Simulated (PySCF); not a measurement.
Two species compared at the same levels of theory.

First species: C7H16Si2.
Structure used (GFN2-xTB), in Å, numbered top down from 1:
```
atom  x, y, z in Å
C1     2.5938    1.9361    0.1375
C2     1.9299    0.8791   -0.3022
C3     1.5699   -0.2708    0.5346
C4     1.4540   -1.6375   -0.0943
C5     0.2253   -0.9667    0.4281
C6    -0.8862   -0.5164   -0.4890
Si7   -1.7576   -2.0388   -1.2552
C8    -1.9019    0.3519    0.2628
Si9   -1.2228    1.9983    0.9360
H10    2.9042    2.0223    1.1656
H11    2.8526    2.7563   -0.5093
H12    1.6443    0.8198   -1.3441
H13    1.9939   -0.2257    1.5317
H14    1.8601   -2.4876    0.4331
H15    1.5778   -1.6927   -1.1659
H16   -0.1539   -1.3528    1.3695
H17   -0.4599    0.0836   -1.2980
H18   -2.3285   -2.8511   -0.1793
H19   -2.8269   -1.5715   -2.1400
H20   -0.7983   -2.8363   -2.0196
H21   -2.3225   -0.2302    1.0872
H22   -2.7372    0.5734   -0.4067
H23   -0.6544    2.7748   -0.1665
H24   -0.2171    1.7736    1.9722
H25   -2.3497    2.7329    1.5210
```

Second species: C5H14P2S.
InChI=1S/C5H14P2S/c1-5(2,3)7(4,6)8/h6H2,1-4H3/t7-/m1/s1

Levels: PBE0/pcSseg-1 for dipole moment, HOMO energy, LUMO energy and HOMO–LUMO gap; GFN2-xTB for rotational constant A and rotational constant C. Geometries: GFN2-xTB. All species are isolated and taken at one optimised geometry, non-relativistic unless stated; the electronic structure was computed with PySCF and density fitting.

Dipoles, sizes and rotational constants follow the conformer. The torsions of the flexible species, by atom-mapped SMILES:
- `[CH2:1]=[CH:2][C@@H:3]1[CH2:4][C@@H:5]1[C@@H:6]([SiH3:7])[CH2:8][SiH3:9]`: C1–C2–C3–C4 -150°, C4–C5–C6–Si7 68°, C5–C6–C8–Si9 64°
- `[CH3:1][C:2]([CH3:3])([CH3:4])[P@:5]([CH3:6])([PH2:7])=[S:8]`: C1–C2–P5–C6 167°, H–P7–P5–C2 171°, H–P7–P5–C2 -97°

Values for the first species:

- Dipole moment: 0.48 D
- HOMO energy: -6.88 eV
- LUMO energy: 0.15 eV
- HOMO–LUMO gap: 7.03 eV
- Rotational constant A: 1.293 GHz
- Rotational constant C: 0.582 GHz

**Question.** Estimate the same properties for the second species, and the change in each.

**Answer.** 
| property | first | second | second less first |
| --- | --- | --- | --- |
| dipole moment | 0.48 D | 3.73 D | +3.25 D |
| HOMO energy | -6.88 eV | -6.24 eV | +0.64 eV |
| LUMO energy | 0.15 eV | -0.33 eV | -0.48 eV |
| HOMO–LUMO gap | 7.03 eV | 5.91 eV | -1.12 eV |
| rotational constant A | 1.293 GHz | 1.265 GHz | -0.028 GHz |
| rotational constant C | 0.582 GHz | 0.884 GHz | +0.302 GHz |

On the first: In atomic units the dipole is 0.19 e·bohr (1 au = 2.5417 D). A dipole of 0.48 D is allowed in C1, and pure rotational transitions are dipole-allowed.

On the second: A dipole of 3.73 D is allowed in C1, and pure rotational transitions are dipole-allowed. In atomic units the dipole is 1.47 e·bohr (1 au = 2.5417 D).

Time and hardware: of two timed runs behind this (PBE0/pcSseg-1 NMR shielding; inputs of 22 to 25 atoms), the shorter took 1.8 min of wall time and the longer 2.5 min, on one thread of Arm Neoverse N1 (where recorded). Some hosts were shared with other jobs, which can slow a run.
